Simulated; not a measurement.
Reactions of `FC[NH][ZnH]`.

Program: an electronic-structure code. Geometries: PBE0-D4/def2-TZVP. ΔE: electronic, gas phase. CCSD(T)/CBS adds triple-zeta CCSD(T) − MP2 to the extrapolated MP2 energy (def2 sets, frozen cores). This one scheme is used for every species, atoms too. Open shells (•) are unrestricted, without spin–orbit coupling. Spin–orbit coupling would lower the free atoms: a little for C, F. For Ge outer-core shells are correlated without core-valence functions, so the limit isn't a true one: a few kJ/mol of doubt a bond, and 10 to 20 or more in all where bonds break to atoms. Scalar relativity is left out up to krypton. One conformer a species, not always the lowest.

(1) Order these by ΔE at CCSD(T)/CBS, lowest first. (An estimate is asked.)
A. `FC[NH][ZnH]` + `C=CCO[SiH3]` → `[SiH3]O[CH2][ZnH]` + `C=CNCF`
B. `FC[NH][ZnH]` + `O[SiH3]` → `FCO[SiH3]` + `[NH2][ZnH]`
C. `FC[NH][ZnH]` + `C=C1C[SiH2]1` → `C=C1C[SiH]1CF` + `[NH2][ZnH]`
D. `FC[NH][ZnH]` + H₂ → `C[NH][ZnH]` + H–F
E. `FC[NH][ZnH]` → C• + F• + 4 H• + N• + Zn (atom)
F. `FC[NH][ZnH]` → `[CH]F` + `[NH2][ZnH]`
G. `FC[NH][ZnH]` + `[OH][GeH3]` → `[ZnH][O][GeH3]` + `NCF`

Largest T1 diagnostic: 0.018, for `[CH]F`.

Answers

(1) D (-56.7 kJ/mol), G (-44.9 kJ/mol), C (-8.1 kJ/mol), B (+20.3 kJ/mol), A (+73.1 kJ/mol), F (+369.7 kJ/mol), E (+2493.3 kJ/mol).

Wall-clock times of runs on species here (2 to 13 atoms): PBE0-D4/def2-TZVP relaxation (16 runs), 0.15 to 45 s each; PBE0-D4/def2-TZVP vibrational analysis (13 runs), 0.15 s to 3.1 min each. They ran on 2 to 4 threads of various Arm Neoverse and Intel Xeon processors (where recorded). Some hosts were shared with other jobs. The program was a development build.
